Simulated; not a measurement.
Program: an electronic-structure code.

Input:

```yaml
crystal:
  periodic: [false, false, false]
  atoms:
    - { symbol: Ga, position_ang: [-0.028927, -0.149987, -0.109533] }
    - { symbol: Cl, position_ang: [0.057008, -0.449717, 2.115761] }
    - { symbol: O, position_ang: [1.478493, -0.345923, -1.049463] }
    - { symbol: H, position_ang: [2.246296, -0.456658, -0.458941] }
    - { symbol: O, position_ang: [-1.620123, -0.251738, -0.916985] }
    - { symbol: H, position_ang: [-2.340508, -0.314246, -0.263068] }
    - { symbol: F, position_ang: [0.065282, 1.950979, 0.635269] }
    - { symbol: H, position_ang: [0.089181, 1.529792, 1.51026] }
magnetization:
  spin_polarized: true
  initial_magnetization: 1
basis:
  gaussian: { orbitals: def2-SVP }
hamiltonian:
  xc: pbe
neb:
  order_check: false
  images: 7
  f_tol: 0.03
  max_iterations: 8
  spring: 50.0
  final_atoms:
    - { symbol: Ga, position_ang: [0.06274053, -0.16541154, 0.11034484] }
    - { symbol: Cl, position_ang: [-0.17926336, -0.34000746, 2.31622358] }
    - { symbol: O, position_ang: [1.73935674, -0.39937136, -0.46934637] }
    - { symbol: H, position_ang: [1.75542236, -0.47926369, -1.44154138] }
    - { symbol: O, position_ang: [-1.37440395, -0.31990032, -0.95323133] }
    - { symbol: H, position_ang: [-2.19856936, -0.36496203, -0.43389116] }
    - { symbol: F, position_ang: [0.09981536, 1.96972285, 0.71731416] }
    - { symbol: H, position_ang: [0.04160368, 1.61169555, 1.61742765] }
  initial_path:
    images:
      - { positions_ang: [[-0.028927, -0.149987, -0.109533], [0.057008, -0.449717, 2.115761], [1.478493, -0.345923, -1.049463], [2.246296, -0.456658, -0.458941], [-1.620123, -0.251738, -0.916985], [-2.340508, -0.314246, -0.263068], [0.065282, 1.950979, 0.635269], [0.089181, 1.529792, 1.51026]] }
      - { positions_ang: [[-0.02214403, -0.11249642, -0.08215745], [0.04357504, -0.33736555, 2.23431181], [1.49549592, -0.26236911, -1.01161361], [2.14443623, -0.58395406, -0.60761668], [-1.6034922, -0.18583948, -0.91073693], [-2.27270887, -0.44342662, -0.36794495], [0.07482332, 1.93700169, 0.63409525], [0.08671661, 1.50095156, 1.57496256]] }
      - { positions_ang: [[-0.01536107, -0.07500585, -0.0547819], [0.03014207, -0.2250141, 2.35286261], [1.51249884, -0.17881522, -0.97376421], [2.04257646, -0.71125012, -0.75629235], [-1.58686141, -0.11994097, -0.90448887], [-2.20490975, -0.57260725, -0.47282189], [0.08436463, 1.92302438, 0.63292149], [0.08425222, 1.47211112, 1.63966512]] }
      - { positions_ang: [[-0.0085781, -0.03751527, -0.02740635], [0.01670911, -0.11266265, 2.47141342], [1.52950176, -0.09526133, -0.93591482], [1.94071668, -0.83854617, -0.90496803], [-1.57023061, -0.05404245, -0.8982408], [-2.13711062, -0.70178787, -0.57769884], [0.09390595, 1.90904707, 0.63174774], [0.08178784, 1.44327068, 1.70436768]] }
      - { positions_ang: [[-0.00179514, -2.469e-05, -3.08e-05], [0.00327614, -0.0003112, 2.58996422], [1.54650469, -0.01170744, -0.89806542], [1.83885691, -0.96584223, -1.0536437], [-1.55359982, 0.01185606, -0.89199273], [-2.0693115, -0.83096849, -0.68257579], [0.10344727, 1.89506976, 0.63057398], [0.07932345, 1.41443024, 1.76907024]] }
      - { positions_ang: [[0.01433878, -0.04137141, 0.02756311], [-0.04235873, -0.08523526, 2.52152906], [1.5947177, -0.10862342, -0.79088566], [1.81799827, -0.8441976, -1.15061812], [-1.50880085, -0.07108303, -0.90730238], [-2.10162597, -0.71446688, -0.62040463], [0.10253929, 1.91373303, 0.65225903], [0.06989351, 1.46374657, 1.73115959]] }
      - { positions_ang: [[0.0304727, -0.08271812, 0.05515702], [-0.08799361, -0.17015933, 2.4530939], [1.64293071, -0.2055394, -0.68370589], [1.79713963, -0.72255296, -1.24759254], [-1.46400188, -0.15402213, -0.92261203], [-2.13394043, -0.59796526, -0.55823347], [0.10163131, 1.9323963, 0.67394407], [0.06046357, 1.51306289, 1.69324894]] }
      - { positions_ang: [[0.04660661, -0.12406483, 0.08275093], [-0.13362848, -0.25508339, 2.38465874], [1.69114373, -0.30245538, -0.57652613], [1.776281, -0.60090832, -1.34456696], [-1.41920292, -0.23696122, -0.93792168], [-2.1662549, -0.48146365, -0.49606231], [0.10072334, 1.95105958, 0.69562912], [0.05103362, 1.56237922, 1.65533829]] }
      - { positions_ang: [[0.06274053, -0.16541154, 0.11034484], [-0.17926336, -0.34000746, 2.31622358], [1.73935674, -0.39937136, -0.46934637], [1.75542236, -0.47926369, -1.44154138], [-1.37440395, -0.31990032, -0.95323133], [-2.19856936, -0.36496203, -0.43389116], [0.09981536, 1.96972285, 0.71731416], [0.04160368, 1.61169555, 1.61742765]] }
```

Run as:

```bash
$ dft run input.yaml --threads 2 --pin off --max-ram 3072MiB --backend cpu --events-out ev --progress --plain --runs-dir out
```

What happens when this is run?

The input was rejected before any iteration.

```
Error: a molecule whose nuclei and cores have a total charge of 76 cannot have a net charge of 0 together with 1 unpaired electrons
```

Run time: the PBE/def2-SVP path search behind this (8 atoms in its input) lasted 0.03 s of wall time on 2 threads of Arm Neoverse V1. The host was shared with other jobs. The program was a development build.
